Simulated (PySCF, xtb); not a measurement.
tert-butanol (C4H10O), SMILES CC(C)(C)O. The values are those of a single conformer.

Harmonic wavenumbers (cm⁻¹) from GFN2-xTB (xtb) at its own minimum, in rising order: 152, 215, 226, 295, 325, 333, 408, 450, 459, 787, 940, 944, 958, 958, 1015, 1029, 1136, 1226, 1236, 1327, 1395, 1397, 1416, 1471, 1489, 1490, 1491, 1497, 1508, 3012, 3017, 3040, 3041, 3043, 3045, 3050, 3052, 3054, 3550.

Q: What does PBE-D3(BJ)/def2-SVP run with PySCF give at its own minimum? (The exact figures need the calculation; the answer reports its results.)

A: 207, 260, 272, 307, 332, 336, 405, 451, 459, 746, 880, 896, 913, 919, 984, 999, 1122, 1194, 1215, 1305, 1326, 1344, 1355, 1390, 1400, 1405, 1419, 1431, 1439, 2959, 2963, 2980, 3044, 3050, 3069, 3070, 3074, 3081, 3689. Paired by order, the mean absolute difference is 41 cm⁻¹ and the zero-point energies are 83.6 and 82.5 kcal/mol.
